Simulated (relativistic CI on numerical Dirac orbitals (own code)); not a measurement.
Level scheme of Bk LIII

Method of calculation: Dirac-Coulomb-Breit CI, separate exchange-only KLI orbitals for each configuration, a model potential for QED, unscaled Slater integrals (own radial code, finite nucleus).

Configuration list (outside the closed core [Ar] 3d10): 4s2.4p6.4d9, 4s2.4p6.4d8.4f, 4s2.4p5.4d10, 4s2.4p5.4d9.4f, 4s.4p6.4d10, 4s.4p6.4d9.4f, 4s2.4p6.4d8.5s, 4s2.4p6.4d7.4f.5s, 4s2.4p6.4d8.5p, 4s2.4p5.4d9.5s, 4s2.4p6.4d8.5f, 4s2.4p6.4d7.5s.5p, 4p6.4d10.4f, 4s2.4p5.4d9.5d, 4s.4p6.4d9.5s, 4s2.4p6.4d8.6p, 4p6.4d10.5p, 4p6.4d9.4f2, 4p6.4d8.4f3, 4p5.4d10.4f2, 4p5.4d9.4f3, 4p6.4d8.4f2.5s, 4p6.4d10.5s, 4p5.4d10.4f.5s, 4p6.4d9.5s2, 4p6.4d8.4f.5s2, 4p5.4d10.5s2, 4p5.4d9.4f.5s2. Double excitations out of closed p, d and f shells are left out; levels of such configurations are missing from the list, as are those of other unlisted configurations, and high levels can miss mixing partners. These lack a partner that the ground configuration has and come out too high: 4s2.4p6.4d8.5p, 4s2.4p5.4d9.5s, 4s2.4p6.4d8.5f, 4s2.4p5.4d9.5d, 4s2.4p6.4d8.6p.

The lowest level is 4s2.4p6.4d9 2D_5/2, with 100 % of that term; Hund's rules for 4s2.4p6.4d9 give 2D with J = 5/2, in agreement.

```
No.  Configuration  Term     J   E (eV)    %     Next component (%)  Lifetime (s)
  1    4s2.4p6.4d9    2D   5/2    0.000  100                                     
  2    4s2.4p6.4d9    2D   3/2   72.439  100                             3.13e-07
  3     4d8(1D).4f   2F°   5/2  302.671   28                 27 4F°      7.90e-10
  4     4d8(3F).4f   4P°   3/2  304.585   34                 20 4D°      1.61e-10
  5     4d8(3F).4f   4F°   7/2  305.665   41                 18 2G°      7.39e-10
  6     4d8(3F).4f   2I°  13/2  308.842   45                 32 4I°              
  7     4d8(3F).4f   4G°   9/2  310.314   34                 21 2H°      2.52e-04
  8     4d8(1D).4f   2F°   5/2  310.617   38                 19 4D°      9.27e-09
  9     4d8(3F).4f   4H°  11/2  312.375   37                 29 2H°      3.99e-03
 10     4d8(1D).4f   2G°   7/2  315.484   34                 23 4F°      3.54e-09
 11     4d8(1D).4f   2D°   3/2  316.425   48                 23 4D°      2.47e-09
 12     4d8(1D).4f   2H°   9/2  319.309   37                 24 2G°      3.46e-04
 13     4d8(1D).4f   2P°   1/2  320.272   50                 46 4D°      2.03e-08
 14     4d8(3F).4f   4I°  15/2  326.995   83                 17 2K°      2.57e-05
 15     4d8(3F).4f   2P°   1/2  327.480   47                 30 2S°      1.24e-09
 16     4d8(3F).4f   2G°   9/2  328.239   53                 31 4F°      3.35e-06
 17   4s2.4p5.4d10   2P°   3/2  329.247   40  30 4s2.4p6.4d8.4f 2P°      1.34e-10
 18     4d8(1S).4f   2F°   5/2  329.885   50                 22 4G°      1.97e-08
 19     4d8(3F).4f   4H°  13/2  330.352   69                 28 2I°      2.26e-05
 20     4d8(3F).4f   2F°   7/2  333.230   49                 23 4D°      1.59e-09
 21     4d8(1D).4f   2H°  11/2  333.866   46                 45 4G°      1.37e-05
 22     4d8(1D).4f   2G°   9/2  339.568   45                 37 4F°      1.09e-05
 23     4d8(1D).4f   2D°   5/2  342.890   46                 27 2F°      5.29e-10
 24     4d8(3F).4f   4G°  11/2  342.932   50                 41 2H°      1.02e-05
 25     4d8(3P).4f   2D°   3/2  345.591   36                 35 2P°      2.26e-11
 26     4d8(3F).4f   4G°   7/2  351.043   25                 24 2G°      1.59e-12
 27     4d8(1G).4f   2F°   5/2  351.692   26                 21 4F°      1.48e-12
 28   4s2.4p5.4d10   2P°   3/2  352.391   36  16 4s2.4p6.4d8.4f 2D°      1.86e-12
 29     4d8(1S).4f   2F°   7/2  353.154   50                 23 4D°      2.35e-10
 30     4d8(3P).4f   4F°   3/2  372.087   76                 13 2D°      7.16e-10
 31     4d8(3F).4f   4D°   1/2  376.222   44                 32 4P°      5.01e-10
 32     4d8(3P).4f   4F°   5/2  376.876   36                 33 4G°      1.34e-10
 33     4d8(3F).4f   4I°  11/2  379.282   61                 24 2I°      2.48e-07
 34     4d8(3F).4f   4D°   3/2  379.865   34                 29 2P°      9.33e-11
 35     4d8(3F).4f   4H°   9/2  380.268   47                 31 2G°      2.52e-07
 36     4d8(3F).4f   4H°   7/2  381.033   35                 26 4G°      1.10e-10
 37     4d8(1G).4f   2K°  13/2  382.714   78                 14 2I°      9.62e-07
 38     4d8(3P).4f   2G°   9/2  385.194   31                 25 2H°      4.64e-07
 39     4d8(1G).4f   2D°   5/2  386.049   35                 27 2F°      1.67e-09
 40     4d8(3P).4f   4D°   1/2  388.041   59                 18 2P°      6.93e-10
 41     4d8(1G).4f   2F°   7/2  388.813   46                 28 2G°      5.60e-11
 42     4d8(3P).4f   4D°   3/2  393.075   52                 20 2D°      8.88e-11
 43     4d8(3P).4f   4G°   5/2  394.525   32                 27 2D°      5.92e-11
 44     4d8(1G).4f   2I°  11/2  395.388   69                 19 2H°      7.56e-07
 45     4d8(3P).4f   4G°   7/2  395.758   46                 27 2G°      1.02e-10
```

Energies count from the lowest computed level; ° marks odd parity; lifetimes are radiative, by E1, M1, E2, M2, E3 decay to levels of this space only; some are left blank where a channel outside the calculation adds to the decay or the decay crosses a small, uncertain gap. Percentages are summed over parent terms; the parents shown are those of the largest component, closed shells are left out there.

The mean weight of the leading LS term, summed over parents, in these 45 levels is 48 %, and that of the leading jj configuration (from the same eigenvectors) 93 %, so jj coupling describes them better and the LS labels are nominal.

At this charge energies of transitions that change n are usually good to better than 1 %, and those within a shell (Δn = 0) to a few per cent.

LS names give the leading component of a level, which can be under half, so a name can repeat, a term be missing and a line seem to break the LS rules.

Run time: the calculation behind this took 9.3 s of wall time on one thread of Arm Neoverse V1. The host was shared with other jobs, which can slow a run.
